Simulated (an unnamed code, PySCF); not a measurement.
CH6ClNSi3, SMILES Cl[Si@H]1C=N[SiH2][SiH2]1. Atoms are numbered in the order given.

```xyz
12

Cl    -2.3722     0.4890    -1.0796
Si    -1.0105     0.2330     0.4699
C     -0.3553    -1.5787     0.3889
N      0.8719    -1.8833     0.2636
Si     2.1723    -0.6786     0.1297
Si     1.0148     1.3797     0.1871
H     -1.7406     0.4593     1.7528
H     -1.0942    -2.4059     0.4462
H      2.9136    -0.9418    -1.1368
H      3.0920    -0.8684     1.2890
H      1.0365     2.1595    -1.0846
H      1.3484     2.2420     1.3596
```
Charge 0, spin multiplicity 1.

Coordinates come from a PBE0-D3(BJ)/def2-SVP optimisation. The structure was generated by enumeration; whether it is a known compound was not checked.

Two levels are set side by side: PBE-D3(BJ)/def2-SVP (unnamed code) and PBE0-D3(BJ)/def2-SVP (unnamed code). Each level has its own optimised geometry; the coordinates shown are those of the second. Frequencies come from the Hessian of PySCF at each geometry. Differences are taken from unrounded values.

```tsv
quantity	PBE0-D3(BJ)	PBE-D3(BJ)	PBE-D3(BJ) minus PBE0-D3(BJ)
mean bond length (Å)	1.694	1.706	0.012
bond Cl1–Si2 (Å)	2.079	2.094	0.015
bond Si2–C3 (Å)	1.928	1.943	0.014
bond Si2–Si6 (Å)	2.345	2.356	0.012
bond C3–N4 (Å)	1.271	1.282	0.011
bond N4–Si5 (Å)	1.778	1.794	0.017
bond Si5–Si6 (Å)	2.362	2.371	0.009
bond Si2–H7 (Å)	1.493	1.506	0.013
bond C3–H8 (Å)	1.111	1.120	0.009
bond Si5–H9 (Å)	1.491	1.502	0.011
bond Si5–H10 (Å)	1.492	1.503	0.011
bond Si6–H11 (Å)	1.492	1.502	0.010
bond Si6–H12 (Å)	1.493	1.503	0.010
highest harmonic wavenumber (cm⁻¹)	3016	2913	-103
mean harmonic wavenumber (cm⁻¹)	970	933	-37
zero-point energy (kcal/mol)	41.59	40.00	-1.59
```

Exact exchange shortens and stiffens bonds; PBE has none. Differences between two approximate levels are no errors against the true value.
